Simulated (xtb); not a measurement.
C₄H₄N, doublet, geometry from GFN2-xTB; GFN2-xTB (xtb).

Starting point, a job that works:

The xtb input:
```
$ xtb mol.xyz --gfn 2 --chrg 0 --uhf 1 --json

# file mol.xyz
9

C      0.44026225    -1.15379884     0.13015778
C     -0.86976968    -0.81726522     0.01241725
N     -0.90895799     0.54555218    -0.10885629
C      0.35940770     1.03770577    -0.06606273
C      1.23745972    -0.00789219     0.08423391
H     -1.75826631    -1.41388996     0.00436430
H     -1.74315807     1.10039135    -0.21347371
H      0.55591284     2.08925840    -0.14432913
H      2.30405753     0.05287791     0.15095533
```

It converges to -13.39563 Eh.

Edit:
```diff
-$ xtb mol.xyz --gfn 2 --chrg 0 --uhf 1 --json
+$ xtb mol.xyz --gfn 3 --chrg 0 --uhf 1 --json
```

Problem. What does the program do after this edit?

Solution. --gfn 3 names no method. The program accepts it and gives the same energy as the correct input, -13.39563 Eh, so here the slip does no harm.

Edit:
```diff
-$ xtb mol.xyz --gfn 2 --chrg 0 --uhf 1 --json
+$ xtb mol.xyz --gfn 2 --chrg 0 --uhf 1 --gnf2 --json
```

Problem. Predict the outcome of the edited job.

Solution. An option is misspelt. The program ignores the option; the run is otherwise unchanged.

Edit:
```diff
-C      0.35940770     1.03770577    -0.06606273
+Cc     0.35940770    1.03770577   -0.06606273
```

Problem. What happens when this is run?

Solution. The element symbol of atom 4 was typed as Cc. The program stops before any SCF cycle: `-1- Error: Cannot map symbol to atomic number`.

Edit:
```diff
-$ xtb mol.xyz --gfn 2 --chrg 0 --uhf 1 --json
+$ xtb mol.xyz --gfn 2 --chrg 0 --uhf 2 --json
```

Problem. What does the program do after this edit?

Solution. --uhf was given the multiplicity, not the number of unpaired electrons. The program accepts it and gives the same energy as the correct input, -13.39563 Eh, so here the slip does no harm.
